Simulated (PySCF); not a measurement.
A GIAO shielding run with PySCF (density fitting, non-relativistic, gas phase) on `CCC1=CS(=O)(=O)C=C1`, C$_{6}$H$_{8}$O$_{2}$S:

```
{"job": {"kind": "nmr", "xc": "PBE0", "basis": "pcSseg-1"}, "charge": 0, "multiplicity": 1}
C     -2.312803    -0.263245    -0.570661
C     -1.420785    -0.593650     0.627399
C     -0.023495    -0.115242     0.385309
C      0.563341     0.931830     0.953434
S      2.224971     1.104258     0.296267
O      3.208908     0.836035     1.308101
O      2.362873     2.316180    -0.462645
C      2.024836    -0.320173    -0.790012
C      0.812796    -0.815121    -0.601787
H     -2.338872     0.811213    -0.733073
H     -3.325847    -0.613022    -0.390930
H     -1.939283    -0.738162    -1.474195
H     -1.821846    -0.119280     1.523334
H     -1.408301    -1.674536     0.784013
H      0.173260     1.600188     1.692406
H      2.800085    -0.655304    -1.447226
H      0.413164    -1.679939    -1.109645
```

Hardware: 1 thread of an x86-64 server CPU, shared host. The job also computes population analyses, field gradients, ring-centre shieldings.

Q: How large is the calculation?

A: 76 electrons, 200 basis functions and 1057 auxiliary functions.

Q: How long does it take?

A: 26 s of wall time, with 15 SCF cycles and 5 response iterations. Times on a shared host scatter by some tens of per cent.
